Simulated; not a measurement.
Ni4+, configuration [Ar] 3d6. Calculated with a radial shooting solver on a logarithmic mesh with Libxc functionals: scalar-relativistic Kohn-Sham, BP86, spin-polarised, spherical densities, finite nucleus; open shells are filled with parallel spins first; Fermi nuclear charge, rms radius 3.7757 fm.

Normalised radial functions P(r) = r R(r), r in bohr:

```
   r/bohr * 3p up, o 3p down, + 4s up (the largest magnitude, 1.24, reaches the edge; | marks zero, & curves that meet)
 0.002031                             &+
 0.002645                             &+
 0.003417                             &+
 0.004449                             &+
 0.005747                             & +
 0.007423                             & +
 0.009666                             & +
  0.01249                             |& +
  0.01626                             |& +
    0.021                             | &+
  0.02735                             |  &
  0.03533                             |  +&
    0.046                             | +   &
  0.05942                             |+      o*
  0.07676                            +|          &
  0.09995                          +  |            &
   0.1291                        +    |             &
   0.1681                       +     |            &
   0.2172                        +    |      o*
   0.2828                           &+|
   0.3653                &            |    +
   0.4756      *o                     |        +
   0.6144  &                          |        +
   0.7936    &                        |  +
    1.033           &           +     |
    1.335              +    &         |
    1.738           +             &   |
    2.245              +             &|
    2.924                    +        &
    3.777                         +   &
    4.918                            +&
    6.353                             &
```

3p up: eigenvalue -134.98 eV, 1 radial node at r = 0.271 bohr, <r> = 0.755 bohr, 90 % of the charge inside 1.16 bohr. 3p down: eigenvalue -129.92 eV, 1 radial node at r = 0.271 bohr, <r> = 0.760 bohr, 90 % of the charge inside 1.17 bohr. 4s up (empty): eigenvalue -46.834 eV, 3 radial nodes at r = 0.0700, 0.290, 0.878 bohr, <r> = 1.93 bohr, 90 % of the charge inside 2.80 bohr.

The run behind this took 0.21 s on one thread (processor not recorded).
